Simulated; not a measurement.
Input (RI-MP2/def2-TZVPPD):
A basis named .json is the Basis Set Exchange file of that set.

Input:
```yaml
crystal:
  periodic: [false, false, false]
  atoms:
    - {symbol: C, position_ang: [-0.60931432, -0.07150314, -0.00816678]}
    - {symbol: C, position_ang: [0.60862331, -0.07740318, 0.00545438]}
    - {symbol: H, position_ang: [-1.68778849, -0.07517656, -0.02038983]}
    - {symbol: H, position_ang: [1.68701490, -0.09152508, 0.01735328]}
    - {symbol: H, position_ang: [0.00491965, 1.06013952, 0.01931092]}
basis:
  gaussian:
    orbitals: def2-TZVPPD.json
    fitting: {mean_field: def2-universal-jkfit, correlation: def2-TZVPPD-RIFIT.json}
magnetization: {spin_polarized: true, initial_magnetization: 1}
correlation: {method: mp2, electrons: outside_noble_gas}
```

End of the output:

```
integrals: 0.04 GiB planned
204 factors; integrals over basis functions are off by at most 1.1e0 eV
301 factors; integrals over basis functions are off by at most 6.7e-1 eV
mean field: 0.18 GiB planned
mean field evaluation 1: about -2101.0025 eV, gradient 1.8e1 eV
mean field evaluation 2: about -2102.4854 eV, gradient 6.9e0 eV
mean field evaluation 4: about -2102.7668 eV, gradient 5.0e-1 eV
mean field evaluation 8: about -2102.7733 eV, gradient 1.8e-6 eV
mean field evaluation 16: about -2101.6965 eV, gradient 2.4e-3 eV
mean field evaluation 32: about -2102.7459 eV, gradient 1.7e0 eV
mean field -2102.77330568 eV, -77.2754936729 hartree, gradient 1.5e-6 eV, S^2 0.777169; 12 other end points of the search recorded, 0 dependent functions left out
2 core orbitals not correlated
reference -2102.77330568 eV, -77.2754936729 hartree; 6, 5 occupied and 117, 118 virtual orbitals, 301 factors
second order -8.72100967 eV of doubles, -0.00000000 eV of singles
Total energy: -2111.49431535 eV, -77.5959848670 hartree
```

This state (charge 0, doublet) is run at the relaxed geometry of the species with charge 1 and multiplicity 1.
